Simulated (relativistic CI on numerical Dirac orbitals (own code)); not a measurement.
Crystal-field levels of Es3+, 5f10

Calculated by Dirac-Coulomb-Breit CI, orbitals from a KLI potential per configuration, a model potential for QED, valence Slater integrals scaled by 0.75, one configuration in a parametric crystal field (own radial code).

Field parameters in Wybourne normalisation. The field is a parameter set, without covalency.

S and J are read from ⟨S²⟩ = S(S + 1) and ⟨J²⟩ = J(J + 1) of each level; they are not fictitious spins.

D3h, B20 = 2930, B40 = -1330, B60 = -260, B66 = 1920 cm⁻¹, the lowest 16 levels:

| E (cm⁻¹) | Degeneracy | S | J |
| --- | --- | --- | --- |
| 0.0 | 1 | 1.77 | 7.99 |
| 12.6 | 2 | 1.77 | 7.99 |
| 79.5 | 2 | 1.77 | 7.99 |
| 105 | 1 | 1.77 | 7.99 |
| 138 | 2 | 1.77 | 8.00 |
| 141 | 1 | 1.77 | 8.00 |
| 161 | 2 | 1.77 | 8.00 |
| 579 | 1 | 1.75 | 8.00 |
| 599 | 2 | 1.75 | 8.00 |
| 636 | 2 | 1.75 | 8.00 |
| 652 | 1 | 1.75 | 8.00 |
| 10136 | 1 | 1.40 | 5.06 |
| 10190 | 2 | 1.41 | 5.08 |
| 10283 | 2 | 1.49 | 5.41 |
| 10284 | 1 | 1.53 | 5.57 |
| 10364 | 1 | 1.44 | 5.21 |

D3h, B20 = 2790, B40 = -1480, B60 = -60, B66 = 10 cm⁻¹, the lowest 16 levels:

```
E (cm⁻¹)  Degeneracy     S     J
     0.0           2  1.77  8.00
    32.8           2  1.77  8.00
    37.6           1  1.77  8.00
    37.6           1  1.77  8.00
     106           2  1.77  8.00
     180           2  1.76  8.00
     241           1  1.76  8.00
     243           1  1.76  8.00
     287           2  1.76  8.00
     313           2  1.76  7.99
     322           1  1.76  7.99
   10177           1  1.40  5.04
   10178           1  1.40  5.04
   10198           2  1.39  5.02
   10238           2  1.40  5.07
   10323           2  1.41  5.09
```

D3d, B20 = 6030, B40 = -3260, B43 = -1090, B60 = -290, B63 = 380, B66 = -1780 cm⁻¹, the lowest 16 levels:

| E (cm⁻¹) | Degeneracy | Irrep | S | J |
| --- | --- | --- | --- | --- |
| 0.0 | 2 | E | 1.78 | 7.99 |
| 16.6 | 1 | A1 | 1.78 | 7.99 |
| 116 | 1 | A2 | 1.78 | 8.00 |
| 122 | 2 | E | 1.78 | 7.99 |
| 182 | 2 | E | 1.77 | 7.99 |
| 236 | 2 | E | 1.77 | 7.99 |
| 246 | 1 | A1 | 1.77 | 7.98 |
| 735 | 1 | A1 | 1.75 | 7.98 |
| 754 | 2 | E | 1.75 | 7.98 |
| 790 | 2 | E | 1.75 | 7.99 |
| 807 | 1 | A2 | 1.75 | 7.99 |
| 9698 | 1 | A2 | 1.41 | 5.08 |
| 9852 | 2 | E | 1.41 | 5.08 |
| 9887 | 1 | A1 | 1.45 | 5.24 |
| 10039 | 2 | E | 1.46 | 5.28 |
| 10242 | 2 | E | 1.49 | 5.39 |

The next free-ion level lies 10199 cm⁻¹ above the lowest; the field splits the ground level into components whose J stays near 8 as long as their spread is small against that gap.

Levels of this model without a field, named by their leading LS term (the scale mimics covalency, so terms lie below those of the real free ion): ⁵I8 0, ³G5 10199, ⁵I7 10829, ³D2 12252, ⁵I6 12974, ³F4 16933, ³H4 18188, ³K8 18644 cm⁻¹.
